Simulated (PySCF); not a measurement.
Stepwise substitution at one centre (C OCH3-SiH3). Isolated molecules, 0 K electronic values unless said otherwise. One relaxed conformer stands for each flexible species; it need not be the lowest. Strings in code marks are SMILES.

The HOMO from two functionals at the same geometries (PBE0-D4/def2-SVP), both in PySCF: PBE-D3(BJ)/def2-TZVP and PBE0-D4/def2-TZVP. 

| species | PBE-D3(BJ)/def2-TZVP (eV) | PBE0-D4/def2-TZVP (eV) |
|---|---|---|
| 0 of 4 OCH3 replaced by SiH3 (`COC(OC)(OC)OC`) | -6.32 | -7.96 |
| 1 of 4 OCH3 replaced by SiH3 (`COC([SiH3])(OC)OC`) | -5.89 | -7.28 |
| 2 of 4 OCH3 replaced by SiH3 (`[SiH3]C(OC)([SiH3])OC` (C–O–C–Si torsion -170°, Si–C–O–C torsion -51°)) | -6.00 | -7.29 |
| 3 of 4 OCH3 replaced by SiH3 (`[SiH3]C(OC)([SiH3])[SiH3]` (C–O–C–Si torsion 64°)) | -5.84 | -7.21 |
| 4 of 4 OCH3 replaced by SiH3 | -7.62 | -8.82 |

Over these rows, drawn at random from the members with no instability flagged (it was tested for open shells, ions and some series alone), PBE minus PBE0-D4: mean +1.38 eV, from +1.20 eV to +1.64 eV.
